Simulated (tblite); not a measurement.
Species: C6H12N2Si.
Cartesian coordinates in Å at the GFN2-xTB level; atoms count from 1:
```xyz
21
C6H12N2Si angstrom
C     -3.0800   -0.5924    0.5158
C     -1.8291   -0.9787    0.2817
N     -0.8630   -0.2774   -0.4012
C     -1.1452    1.0825   -0.7947
C      0.5225   -0.6278   -0.2294
C      1.3144   -0.3467   -1.4891
N      2.4700    0.1462   -1.4424
Si     2.9665    0.4956    0.2014
C      1.2522    0.0767    0.9353
H     -3.7668   -1.2559    1.0076
H     -3.4667    0.3666    0.2253
H     -1.4994   -1.9584    0.6042
H     -1.9872    1.0906   -1.4891
H     -1.4004    1.7191    0.0612
H     -0.2730    1.4976   -1.2968
H      0.5737   -1.7157   -0.0856
H      0.8619   -0.6035   -2.4426
H      3.3454    1.8996    0.2951
H      4.0149   -0.4312    0.6123
H      0.7093    0.9826    1.2022
H      1.2711   -0.5525    1.8217
```

Method: GFN2-xTB as coded in tblite; computed harmonic values from a numerical Hessian at the method's own geometry, unscaled. This tight-binding method is rough: wavenumbers can miss measured ones by several per cent, in bad cases by 10 to 20. Modes of hydrogen on silicon can be 10 to 20 % off. One conformer, not necessarily the lowest.

Harmonic wavenumbers (cm⁻¹): 47.0, 52.7, 110.9, 187.0, 204.5, 231.6, 275.7, 339.1, 371.4, 374.6, 464.5, 495.2, 529.5, 585.6, 622.8, 631.8, 666.9, 754.9, 760.2, 779.1, 793.2, 799.8, 846.7, 893.8, 934.7, 983.1, 1019.0, 1046.2, 1077.3, 1103.0, 1113.3, 1181.3, 1221.5, 1235.0, 1247.2, 1275.0, 1331.5, 1350.7, 1406.0, 1433.8, 1472.0, 1484.2, 1508.2, 1697.3, 1703.5, 2304.2, 2317.1, 2890.5, 2903.6, 2984.2, 2994.5, 3001.2, 3022.2, 3025.7, 3047.3, 3132.7, 3155.3.

A = 3522, B = 773.6, C = 731.0 MHz; mass 140.077 u (most abundant isotopes); point group C1, symmetry number 1.

Problem. What is the zero-point energy?

Solution. Half the sum of the wavenumbers: 36710 cm⁻¹ = 439.15 kJ/mol.

Problem. Entropy at 273.15 K, 1 bar (ideal gas, RRHO, classical rotation)?

Solution. Translation 168.67, rotation 122.21, vibration 113.67: S = 404.5 J/(mol K).

Problem. And Cp and H(273.15 K) − H(0)?

Solution. Cp = 162.88 J/(mol K), of which vibrations give 129.62 (their classical limit is 57 R = 473.9); H(273.15 K) − H(0) = 25.90 kJ/mol without the zero-point energy, 16.82 from vibrations.

Problem. Blend soft modes into free rotors: weight 1/[1 + (100 cm⁻¹/ν̃)⁴] for the oscillator and the rest for a rotor with moment μB/(μ + B), μ = h/(8π²ν), B = 10⁻⁴⁴ kg m². What vibrational entropy results?

Solution. 103.74 J/(mol K) in place of 113.67, which changes −T·S at 273.15 K by +2.71 kJ/mol.

Problem. What must be added to the electronic energy to get the Gibbs energy at 273.15 K and 1 bar?

Solution. ZPE + [H(273.15 K) − H(0)] − T·S = 439.15 + 25.90 − 110.50 = 354.55 kJ/mol.

Problem. How do the functions run with temperature in this model?

Solution. 
```tsv
T (K)	S (J/(mol K))	Cp (J/(mol K))	H − H(0) (kJ/mol)	G − H(0) (kJ/mol)	ln q(vib)
150	327.9	100.0	9.76	-39.42	3.02
250	390.7	150.9	22.27	-75.40	5.64
298.15	419.4	175.7	30.13	-94.90	6.95
400	478.0	224.3	50.57	-140.62	9.77
600	583.7	297.4	103.22	-247.01	15.38
900	718.6	366.7	203.72	-443.02	23.45
```

q(vib) and H(0) count from the zero-point level.

Problem. Which modes carry the vibrational entropy at 273.15 K?

Solution. 47.0 cm⁻¹: 19.94; 52.7 cm⁻¹: 19.00; 110.9 cm⁻¹: 12.90; 187.0 cm⁻¹: 8.77; 204.5 cm⁻¹: 8.09; 231.6 cm⁻¹: 7.16 J/(mol K); the other 51 give 37.82 together.

Hindered rotation and anharmonicity are outside this model. Other conformers, if any are populated, would add a mixing term that is left out. The structure is chiral; the term R ln 2 for an equal mix with its mirror image is left out.

Hardware: Arm Neoverse V1, one thread, shared host with 32 logical CPUs at a one-minute load of 28. Cost: 0.97 s of wall time. The figure is for the frequency step alone.
